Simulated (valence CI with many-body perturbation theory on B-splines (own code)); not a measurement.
**Mt¹⁰²⁺: electric-dipole lines**

Computed by configuration interaction combined with many-body perturbation theory (CI+MBPT): five valence electrons over a frozen Dirac-Fock core [He], a basis of 11 s, 11 p, 10 d, 8 f, 5 g, 2 h functions for each j, with the one-electron correlation potential Σ1 (screened to all orders), the two-electron term Σ2, the three-electron term Σ3, Breit, model QED; selected single and double excitations, second order for the rest, scaled by the run's own slope (own B-spline code, finite nucleus).

The last digits are not significant, and no measured levels were compared; by estimate large intervals hold to a few tenths of a per cent, small ones and those within an open d or f shell to about a per cent. Among the levels kept, up to 4900 cm⁻¹ of a level comes from second order outside the variational space, and about a tenth of that is noise between levels of different J, which matters for small intervals.

Lines 51 to 100 of 600 in falling wavelength, among levels below 2589.6 Ry, chosen from the strongest by gf and those to the six lowest levels. Wavelengths and rates use the calculated energies. Electric multipoles are in the length gauge, E1 and E2 with the static RPA response of the core. Weak lines are less certain than strong ones. Lines between different terms over intervals too small for the method are left out, as are lines whose strength nearly cancels.

Levels are named by their leading jj configuration (3d3/2^4 stands for four electrons in 3d with j = 3/2), which in mixed levels can hold well under half, so a name can repeat and another be missing. Letters in brackets count levels of one name in rising energy.

```csv
λ vac (nm),Upper,Lower,A (s⁻¹),log gf,Branch %
2.294,(2s 2p1/2^2 2p3/2 3d5/2) J=9/2,(2s^2 2p1/2 2p3/2 3d5/2) J=9/2,2.52e+10,-1.70,0.7
2.278,(2s 2p1/2^2 2p3/2 3d5/2) J=7/2 [a],(2s^2 2p1/2 2p3/2 3d5/2) J=7/2 [b],2.44e+10,-1.82,0.0
2.270,(2s 2p1/2^2 2p3/2 3d5/2) J=7/2 [a],(2s^2 2p1/2 2p3/2 3d5/2) J=5/2 [b],4.65e+10,-1.54,0.0
2.258,(2s 2p1/2^2 2p3/2 3s) J=5/2,(2s^2 2p1/2 2p3/2 3s) J=5/2,2.87e+10,-1.88,0.0
2.258,(2s 2p1/2^2 2p3/2 3d5/2) J=9/2,(2s^2 2p1/2 2p3/2 3d5/2) J=7/2 [a],7.03e+10,-1.27,2.0
2.244,(2s 2p1/2^2 2p3/2 3p3/2) J=7/2,(2s^2 2p1/2 2p3/2 3p3/2) J=7/2,2.26e+10,-1.86,0.0
2.235,(2s 2p1/2 2p3/2^3) J=5/2,(2s^2 2p3/2^3) J=3/2,3.92e+10,-1.75,0.0
2.226,(2s 2p1/2^2 2p3/2 3d3/2) J=5/2 [a],(2s^2 2p1/2 2p3/2 3d3/2) J=3/2 [a],2.14e+10,-2.02,0.0
2.224,(2s 2p1/2^2 2p3/2 3d3/2) J=7/2,(2s^2 2p1/2 2p3/2 3d3/2) J=7/2,2.80e+10,-1.78,0.0
2.218,(2s 2p1/2^2 2p3/2 3p3/2) J=7/2,(2s^2 2p1/2 2p3/2 3p3/2) J=5/2 [a],2.01e+10,-1.92,0.0
2.215,(2s 2p1/2^2 2p3/2 3s) J=5/2,(2s^2 2p1/2 2p3/2 3s) J=3/2 [a],2.57e+10,-1.95,0.0
2.207,(2s 2p1/2^2 2p3/2 3d3/2) J=5/2 [a],(2s^2 2p1/2 2p3/2 3d3/2) J=5/2 [a],3.02e+10,-1.88,0.0
2.197,(2s 2p1/2^2 2p3/2 3d5/2) J=5/2 [a],(2s^2 2p1/2 2p3/2 3d5/2) J=5/2 [a],3.30e+10,-1.84,0.0
2.182,(2s 2p1/2^2 2p3/2 3d5/2) J=1/2,(2s^2 2p1/2 2p3/2 3d5/2) J=3/2 [b],6.82e+10,-2.01,0.0
2.175,(2s 2p1/2^2 2p3/2 3d5/2) J=3/2 [a],(2s 2p1/2^2 2p3/2 3p3/2) J=3/2 [b],3.46e+10,-2.01,0.0
2.169,(2s 2p1/2^2 2p3/2 3p1/2) J=5/2,(2s^2 2p1/2 2p3/2 3p1/2) J=5/2,3.15e+10,-1.87,0.0
2.165,(2s 2p1/2^2 2p3/2 3d5/2) J=5/2 [a],(2s^2 2p1/2 2p3/2 3d5/2) J=3/2 [a],3.07e+10,-1.89,0.0
2.155,(2s 2p1/2^2 2p3/2 3p3/2) J=3/2 [a],(2s^2 2p1/2 2p3/2 3p3/2) J=3/2 [a],3.24e+10,-2.05,0.0
2.123,(2s 2p1/2^2 2p3/2 3p1/2) J=3/2 [a],(2s^2 2p1/2 2p3/2 3p1/2) J=3/2 [a],3.85e+10,-1.98,0.0
2.118,(2s 2p1/2^2 2p3/2 3d5/2) J=3/2 [a],(2s^2 2p1/2 2p3/2 3d5/2) J=5/2 [a],4.35e+10,-1.93,0.0
2.114,(2s 2p1/2^2 2p3/2 3p1/2) J=3/2 [a],(2s^2 2p1/2 2p3/2 3p1/2) J=1/2,4.00e+10,-1.97,0.0
2.062,(2s^2 2p1/2^2 5p3/2) J=3/2,(2s^2 2p1/2 2p3/2 3d5/2) J=1/2,1.12e+11,-1.54,0.0
2.037,(2s^2 2p1/2^2 5d3/2) J=3/2,(2s^2 2p1/2^2 5p1/2) J=1/2,7.44e+12,0.27,1.2
2.029,(2s 2p1/2^2 2p3/2^2) J=5/2,(2s^2 2p1/2 2p3/2^2) J=5/2,4.28e+10,-1.80,0.0
2.018,(2s^2 2p1/2^2 5p3/2) J=3/2,(2s^2 2p1/2^2 5s) J=1/2,6.95e+12,0.23,2.4
1.987,(2s 2p1/2^2 2p3/2^2) J=5/2,(2s^2 2p1/2 2p3/2^2) J=3/2,5.37e+10,-1.72,0.0
1.900,(2s^2 2p1/2^2 5p3/2) J=3/2,(2s 2p1/2^2 2p3/2 3p3/2) J=1/2 [b],1.14e+12,-0.61,0.4
1.829,(2p1/2 2p3/2^4) J=1/2,(2s 2p3/2^4) J=1/2,1.31e+11,-1.88,0.0
1.828,(2s 2p1/2^2 2p3/2 3d5/2) J=3/2 [b],(2s^2 2p1/2 2p3/2 3d5/2) J=1/2,3.23e+11,-1.19,0.0
1.823,(2s 2p1/2^2 2p3/2 3d5/2) J=7/2 [b],(2s^2 2p1/2 2p3/2 3d5/2) J=5/2 [b],1.24e+11,-1.30,0.0
1.802,(2s 2p1/2^2 2p3/2 3d5/2) J=3/2 [b],(2s^2 2p1/2 2p3/2 3d5/2) J=3/2 [b],9.16e+10,-1.75,0.0
1.794,(2p1/2^2 2p3/2^3) J=3/2,(2s 2p1/2 2p3/2^3) J=1/2,5.35e+10,-1.99,0.0
1.793,(2s 2p1/2^2 2p3/2 3d5/2) J=3/2 [b],(2s^2 2p1/2^2 5s) J=1/2,2.55e+11,-1.31,0.0
1.787,(2p1/2^2 2p3/2^3) J=3/2,(2s 2p1/2 2p3/2^3) J=3/2 [b],7.84e+10,-1.82,0.0
1.785,(2s^2 2p1/2 2p3/2 3d5/2) J=3/2 [a],(2s^2 2p1/2 2p3/2 3p3/2) J=3/2 [b],2.14e+11,-1.39,0.0
1.783,(2s 2p1/2^2 2p3/2^2) J=1/2,(2s^2 2p1/2 2p3/2^2) J=1/2,1.37e+11,-1.88,0.0
1.776,(2s 2p1/2 2p3/2^3) J=3/2 [b],(2s^2 2p3/2^3) J=3/2,5.67e+10,-1.97,0.0
1.775,(2s 2p1/2^2 2p3/2^2) J=3/2,(2s^2 2p1/2 2p3/2^2) J=1/2,3.67e+06,-6.16,0.0
1.774,(2s^2 2p1/2 2p3/2 3d5/2) J=5/2 [a],(2s^2 2p1/2 2p3/2 3p3/2) J=5/2 [b],2.96e+11,-1.08,0.0
1.773,(2s^2 2p1/2 2p3/2 3d5/2) J=3/2 [b],(2s^2 2p1/2 2p3/2 3p3/2) J=1/2 [b],6.03e+11,-0.94,0.0
1.764,(2s 2p1/2^2 2p3/2 3d5/2) J=5/2 [b],(2s^2 2p1/2 2p3/2 3d5/2) J=7/2 [b],8.64e+10,-1.62,0.0
1.763,(2s^2 2p1/2 2p3/2 3d5/2) J=5/2 [a],(2s^2 2p1/2 2p3/2 3p3/2) J=3/2 [b],1.04e+11,-1.54,0.0
1.759,(2s 2p1/2^2 2p3/2 3d5/2) J=5/2 [b],(2s^2 2p1/2 2p3/2 3d5/2) J=5/2 [b],7.44e+10,-1.68,0.0
1.750,(2s 2p1/2^2 2p3/2 3s) J=1/2,(2s^2 2p1/2 2p3/2 3s) J=3/2 [b],9.71e+10,-2.05,0.0
1.749,(2s^2 2p1/2 2p3/2 3d5/2) J=1/2,(2s^2 2p1/2 2p3/2 3p3/2) J=1/2 [b],8.37e+11,-1.11,0.0
1.744,(2s 2p1/2^2 2p3/2 3d5/2) J=5/2 [a],(2s 2p1/2^2 2p3/2 3p3/2) J=5/2 [a],5.36e+11,-0.83,0.0
1.741,(2s 2p1/2^2 2p3/2 3d5/2) J=5/2 [b],(2s 2p1/2^2 2p3/2 3p3/2) J=3/2 [b],9.00e+11,-0.61,0.0
1.737,(2s 2p1/2^2 2p3/2 3d3/2) J=5/2 [b],(2s^2 2p1/2 2p3/2 3d3/2) J=7/2,1.02e+11,-1.56,0.0
1.736,(2s 2p1/2^2 2p3/2 3p3/2) J=3/2 [b],(2s^2 2p1/2 2p3/2 3p3/2) J=5/2 [b],1.15e+11,-1.68,0.0
1.733,(2s 2p1/2^2 2p3/2 3d5/2) J=7/2 [a],(2s 2p1/2^2 2p3/2 3p3/2) J=5/2 [a],1.05e+12,-0.42,0.0
```

(1) How does gf follow from A for the line at 1.776 nm?

Answers

(1) gf = 1.4992 × (2J+1)_upper × A / σ², with σ = 5631984 cm⁻¹ and 2J+1 = 4: gf = 0.0107.

Run time: a run of the calculation behind this took 88 s (wall time) on one thread of Arm Neoverse V1. The host was shared with other jobs, which can slow a run.
